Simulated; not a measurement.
Ca+, 19 electrons, occupied as [Ar] 4s1. Method: non-relativistic Kohn-Sham, revPBE, spin-polarised, spherical densities, point nucleus; open shells are filled with parallel spins first; computed with a radial shooting solver on a logarithmic mesh with Libxc functionals.

Normalised radial functions P(r) = r R(r), r in bohr:

r	2p up
0.01098	0.0270
0.01638	0.0569
0.02464	0.1186
0.03675	0.2348
0.05483	0.4401
0.0818	0.7625
0.123	1.1909
0.1835	1.5757
0.2738	1.6772
0.4084	1.3211
0.6142	0.6735
0.9162	0.1954
1.367	0.0251
2.039	0.0010
3.066	0.0000
4.574	0.0000
6.824	0.0000
10.18	0.0000

2p up: eigenvalue -341.35 eV, 0 radial nodes, <r> = 0.329 bohr, 90 % of the charge inside 0.541 bohr.

Timing: the calculation behind this took 0.16 s (wall time) on one thread (processor not recorded).
